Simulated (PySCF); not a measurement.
## Unknowns

- coordinates at the GFN2-xTB level
- J couplings at B3LYP/pcJ-1 (spin–dipole term left out of most H,H and C,H couplings)
- NMR shieldings at PBE0/pcSseg-1/GIAO
- run in PySCF 2.14
- single conformer, no relativistic terms, no solvent model, fast rotation and ring inversion assumed for equivalent nuclei

References, each an isolated molecule treated in the same way: TMS for ¹H (31.72 ppm), ¹³C (186.93 ppm). Multiplet labels drop J under 1 Hz and among equivalent protons, and merge close values. Unscaled 3J(H,H) run several per cent high. Where no couplings were computed, multiplicities follow the n + 1 count of equivalent neighbours, and m marks all less simple cases (inequivalent or close neighbours, rings, F or P nearby). One-bond C–F couplings are unscaled and too large by tens of Hz. Shifts are as computed. Against solution values, carbons near 30 ppm lie about +3 ppm off and those near 130 ppm about +5 ppm. Of 1211 compounds with measured shifts, 218 miss one by over three times the rms of a fit or turn the order of signals round; such compounds aren't used in these exercises.

Q: C₄H₇FO. ¹H NMR (600 MHz, computed): δ 7.27 (dd, J = 11.3, 10.9 Hz, 1H), 6.80 (dd, J = 84.0, 11.3 Hz, 1H), 3.50 (q, J = 7.2 Hz, 2H), 1.41 (t, J = 7.2 Hz, 3H). ¹³C{¹H} NMR (computed): δ 146.4 (CH, d, J = 38.1 Hz), 143.1 (CH, d, J = 298.3 Hz), 66.2 (CH2), 17.4 (CH3). Give a structure.

A: SMILES C(/OCC)=C\F. Rings plus π bonds: 1 (no ring in the answer). 4 carbon signals for 4 carbons: no two carbons are equivalent. Carbon types of the structure: 2 × CH, 1 × CH2, 1 × CH3, which accounts for all hydrogens. δC 146.4: alkene carbon bearing oxygen; an sp2 carbon further deshielded by the attached heteroatom. δC 143.1: β carbon of an enol-ether or enamine type C=C. δC 66.2: sp3 CH2 bonded to O; deshielded by the electronegative neighbour. δH 3.50: hydrogen on an sp3 CH2 bonded to O; its carbon carries O, an electronegative neighbour. The protons at 7.27 and 6.80 share a coupling of 11.3 Hz (vicinal, trans across C=C). The protons at 1.41 and 3.50 share a coupling of 7.2 Hz (vicinal).

The shifts were computed for this structure.

Q: C₁₀H₁₂O. ¹H NMR (400 MHz, computed): δ 7.41 (m, 1H), 7.17 (d, 1H), 6.59 (d, 1H), 3.98 (s, 3H), 3.05 (m, 2H), 3.01 (m, 2H), 2.09 (m, 2H). ¹³C{¹H} NMR (computed): δ 163.0 (C), 151.5 (C), 137.1 (C), 133.0 (CH), 121.7 (CH), 110.0 (CH), 55.7 (CH3), 37.2 (CH2), 33.1 (CH2), 28.6 (CH2). Identify the compound.

A: SMILES COc1cccc2c1CCC2. The formula gives 5 degrees of unsaturation (2 rings in the answer). 10 carbon signals for 10 carbons: no two carbons are equivalent. Carbon types of the structure: 3 × C, 3 × CH, 3 × CH2, 1 × CH3, which accounts for all hydrogens. δC 163.0: aromatic carbon bearing oxygen; σ withdrawal by the attached heteroatom moves it downfield of the ring CH carbons. δC 151.5, 137.1: substituted aromatic carbon. δC 133.0, 121.7, 110.0: aromatic CH. δC 55.7: methyl carbon bonded to O; pulled downfield by the heteroatom.

The shifts were computed for this structure.

Wall times: B3LYP/pcJ-1 indirect spin-spin coupling (13 atoms), 31 s; PBE0/pcSseg-1 NMR shielding (2 runs, 13 to 23 atoms), 15 to 86 s each. They ran on one thread (processor not recorded). Each time covers all that its run computed.
